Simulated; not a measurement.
Reaction (redistribution): `[CH3][In]([NH2])[Br]` + `CO[SiH](C)Cl` → `C[O][In]([CH3])[NH2]` + `C[SiH](Cl)Br`

Calculated with an electronic-structure code (gas phase, PBE0-D4/def2-TZVP geometries, no zero-point term in ΔE). CBS: MP2 limit from def2 TZ/QZ plus the TZ coupled-cluster correction, frozen cores. Functionals use def2-TZVPP. Elements past krypton have def2 core potentials. For Br, In outer-core shells are correlated without core-valence functions, which leaves a few kJ/mol of doubt a bond. Scalar relativity is left out up to krypton. Each species was taken in one conformer, which may not be the lowest.

```tsv
level	ΔE (kJ/mol)
PBE	118.4
CAM-B3LYP	136.9
```

(1) What does CCSD(T)/CBS give? (An estimate is asked.)

Largest T1 diagnostic among the species: 0.015.

## Answers

(1) The program gave: +126.5 kJ/mol. The listed levels differ from it by -8.1, 10.4 kJ/mol.

Leaving LDA and LC-ωPBE aside and taking each functional with its dispersion term where it has one, the values, not all of them listed here, spread over 28.5 kJ/mol, from revPBE-D4 to BHLYP-D4. LDA lies +5.8 kJ/mol from PBE without D4. In def2-TZVPP, CCSD(T) changes the Hartree–Fock value by −29.7 kJ/mol (the triples alone add −4.4 kJ/mol) and MP2 changes it by −31.1 kJ/mol.

CCSD(T)/CBS has its own doubt, a few kJ/mol and more with outer-core shells, so smaller differences from it don't rank the levels.

Wall times of runs on species here: PBE0-D4/def2-TZVP vibrational analysis (4 runs), 77 s to 2.6 min each. They ran on 2 to 4 threads of various AMD EPYC and Intel Xeon processors (where recorded), plus one NVIDIA H100 GPU for one of the runs. Some shared hosts and GPUs; development build.
